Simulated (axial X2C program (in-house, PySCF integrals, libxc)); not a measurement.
# Curves of HMtH⁺ from open-shell CI on d6 s0 p(π)0

Computed with an in-house all-electron X2C program for linear molecules (integrals from PySCF): two-component X2C with atomic mean-field Coulomb and Gaunt terms, basis H dyall-v3z, Mt dyall-v3z (cores contracted in-house). Orbitals come from Hartree–Fock averaged over the configuration Mt d6 s0 p(π)0; CI then distributes these electrons over the d, s, p(π) shells of Mt.

Scan along the symmetric stretch (R is each bond); masses H 1.008 u, Mt 278 u (mass number), H 1.008 u. Energies in cm⁻¹ from the lowest point; levels are followed by energy order within each Ω. Lowest level at 1.719 Å: 100% d6.

```
R (Å)  (1)Ω=0  (1)Ω=1  (1)Ω=2  (1)Ω=3  (1)Ω=4
1.599    2233    4289    5244    5618    8651
1.659     412    2391    3267    3556    6389
1.719       0    1903    2694    2908    5568
1.788     876    2703    3429    3604    6063
1.857    2812    4551    5201    5324    7622
1.934    5908    7545    8111    8188   10323
2.028   10577   12084   12556   12594   14547
```

(1) Fit the curves (1)Ω=0, (1)Ω=1 near their minima.

The 5 lowest curves are shown; the next is (2)Ω=0, from 7548 cm⁻¹.

Dynamic correlation is missing, so gaps between terms are too wide and other configurations may lie lower; the lowest level listed is that of this model, not necessarily the ground state. For d shells the ligand-field splittings (σ, π, δ) and their order can be off by a thousand cm⁻¹ or more. At most 4 roots were kept for each Ω > 0 (twice that for Ω = 0) within 3.2 eV of the lowest, so higher up levels can be missing between those listed; levels with Ω > 0 are doubly degenerate and listed once, Ω = 0 levels singly. Some active spinors are only partly of the character that their shell is named for, so the shell names and counts are nominal. States that fill the shells left empty in the average are placed too high. The molecule was held linear; bending was not examined.

## Answers

(1) From the open-shell CI curves, Te from the lowest:

```
 level  Te (cm⁻¹)  Re (Å)  ωe (cm⁻¹)
(1)Ω=0          0   1.709     2298.2
(1)Ω=1       1914   1.713     2285.2
```

Without dynamic correlation distances can be off by several hundredths of an Å (long for ionic bonds, short for multiple bonds) and the wavenumbers are rough.

Cost: 9 timed runs behind this (inputs of 3 atoms) took 2.2 to 41 s of wall time each (median 2.5 s), on one thread of Intel Xeon 6975P-C (Granite Rapids). The hosts were shared with other jobs, which can slow a run.
